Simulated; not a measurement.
Basis sets compared for CdMe(vinyl) (C3H6Cd). The state is a singlet with charge 0. Geometry PBE-D4/def2-SVP. The program on 4 threads of Arm Neoverse V1 on a shared host; times are rough, and most runs start from earlier orbitals.

Cartesian coordinates in Å:
```
Cd -0.453 0.056 0.321
C -2.411 0.868 0.298
H -3.002 0.442 -0.537
H -2.376 1.969 0.175
H -2.938 0.641 1.247
C 1.498 -0.747 0.326
C 2.352 -0.675 -0.716
H 1.865 -1.265 1.234
H 2.095 -0.182 -1.671
H 3.370 -1.108 -0.676
```

In the def2 sets Cd takes a core potential; there is no spin–orbit coupling.

Binding counts from free atoms (Cd singlet, C triplet, H doublet) in the same basis, without a counterpoise term.

| level | functions | energy (Eh) | HOMO (eV) | LUMO (eV) | binding per atom (eV) | wall time |
| --- | --- | --- | --- | --- | --- | --- |
| PBE-D4/def2-SVP | 103 | -285.3551 | -5.81 | -1.28 | 3.71 | 0.8 s |
| PBE-D4/def2-TZVP | 169 | -285.5287 | -5.90 | -1.40 | 3.69 | 1.2 s |
| r2SCAN-D4/def2-TZVP (with forces) | 169 | -285.6673 | -6.09 | -1.17 | 3.63 | 3 s |
| PBE0-D4/def2-SVP | 103 | -285.3640 | -6.95 | -0.48 | 3.66 | 0.9 s |
| PBE0-D4/def2-TZVP | 169 | -285.5322 | -7.00 | -0.56 | 3.63 | 1.6 s |

Q: Estimate the rows for PBE-D4/def2-TZVPD, r2SCAN-D4/def2-TZVPD, PBE0-D4/def2-TZVPD.

A: 
```tsv
level	functions	energy (Eh)	HOMO (eV)	LUMO (eV)	binding per atom (eV)	wall time
PBE-D4/def2-TZVPD	205	-285.5298	-5.91	-1.43	3.69	1.7 s
r2SCAN-D4/def2-TZVPD	205	-285.6680	-6.10	-1.19	3.63	3.6 s
PBE0-D4/def2-TZVPD	205	-285.5330	-7.01	-0.59	3.63	1.9 s
```
